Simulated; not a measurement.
Consider the ligand exchange at the Si–S bond: `NC[SiH2]S[SiH3]` + `OB(O)[TeH]` → `OB(O)[Te][SiH3]` + `NC[SiH2]S`.

Isolated molecules relaxed with PBE0-D4/def2-TZVP; ΔE leaves out vibrations. CCSD(T)/CBS is the MP2 limit (def2-TZVPP, def2-QZVPP) plus CCSD(T) − MP2 in def2-TZVPP, frozen cores. Functionals use def2-TZVPP. def2 core potentials past Kr. For Te outer-core shells are correlated without core-valence functions, which leaves a few kJ/mol of doubt a bond. One conformer a species, not always the lowest.

`NC[SiH2]S[SiH3]`:

```xyz
14

N     1.146   -0.467   -2.073
C     1.443   -0.050   -0.704
Si    0.424   -0.937    0.611
S    -1.667   -0.728    0.164
Si   -1.951    1.167    1.106
H     1.365   -1.447   -2.203
H     0.155   -0.364   -2.262
H     2.508   -0.209   -0.504
H     1.288    1.031   -0.620
H     0.683   -0.428    1.988
H     0.694   -2.399    0.554
H    -3.259    1.687    0.639
H    -0.870    2.113    0.721
H    -1.958    1.031    2.584
```

`OB(O)[TeH]`:

Z-matrix (Å, degrees):
```
B
O 1 1.354
Te 1 2.206 2 120.4
O 1 1.352 2 116.8 3 -180.0
H 2 0.957 1 115.7 3 0.0
H 3 1.657 1 93.3 2 -179.8
H 4 0.957 1 114.6 2 180.0
```

`OB(O)[Te][SiH3]`:

```xyz
10

O    -0.407   -1.150   -1.162
B    -0.281    0.165   -1.462
O    -0.387    0.586   -2.743
Te    0.074    1.777   -0.011
Si    0.442    0.276    1.936
H    -0.360   -1.352   -0.222
H    -0.570   -0.140   -3.350
H    -0.199    0.852    3.143
H    -0.192   -1.049    1.659
H     1.880    0.036    2.211
```

`NC[SiH2]S`:

Cartesian coordinates in Å:
```
N -0.194 0.471 -1.748
C -0.352 0.666 -0.312
Si 0.016 -0.964 0.550
S 0.024 -0.770 2.684
H -0.496 1.284 -2.270
H 0.774 0.302 -1.989
H -1.397 0.909 -0.095
H 0.251 1.478 0.124
H 1.331 -1.469 0.066
H -1.036 -1.970 0.272
H 1.079 0.063 2.717
```

(1) Is it downhill or uphill in electronic energy at CCSD(T)/CBS, and by how much? (Best estimate.)

(2) What do these levels give: PBE0-D4, PBE0, SCS-MP2/def2-TZVPP, CCSD(T)/def2-TZVPP, MP2/def2-QZVPP, SCS-MP2/def2-QZVPP? (Best estimate.)

Largest T1 diagnostic among the species: 0.012.

Answers

(1) Computed: Downhill: ΔE = -5.1 kJ/mol.

(2) Computed: PBE0-D4 -4.0, PBE0 -6.5, SCS-MP2/def2-TZVPP -4.1, CCSD(T)/def2-TZVPP -3.6, MP2/def2-QZVPP -6.1, SCS-MP2/def2-QZVPP -4.9 kJ/mol.

The D4 term adds +4.4 kJ/mol with B3LYP and +2.5 kJ/mol with PBE0; it sums over pairs of atoms, weighted by their polarisabilities, and B3LYP, whose exchange is more repulsive, gets the larger term.

B3LYP here is the variant with VWN-RPA as its local correlation; programs differ in this.

Wall-clock times of runs on species here (7 to 14 atoms): PBE0-D4/def2-TZVPP single point (4 runs), 1.9 to 2.8 s each on 2 to 4 threads, plus one NVIDIA H100 GPU for one of the runs; MP2/def2-QZVPP single point (4 runs), 4.8 to 20 s each on 2 to 4 threads, plus one NVIDIA H100 GPU for one of the runs; PBE0-D4/def2-TZVP relaxation (4 runs), 27 to 55 s each on 2 to 4 threads, plus one NVIDIA H100 GPU for one of the runs; CCSD(T)/def2-TZVPP single point (4 runs), 7 s to 3.4 min each on 2 to 4 threads, plus one NVIDIA H100 GPU for one of the runs; PBE0-D4/def2-TZVP vibrational analysis (2 runs), 92 s to 2.5 min each on 2 to 4 threads. They ran on various AMD EPYC and Arm Neoverse processors (where recorded). Some hosts and some GPUs were shared, so the times are rough. The program was a development build.
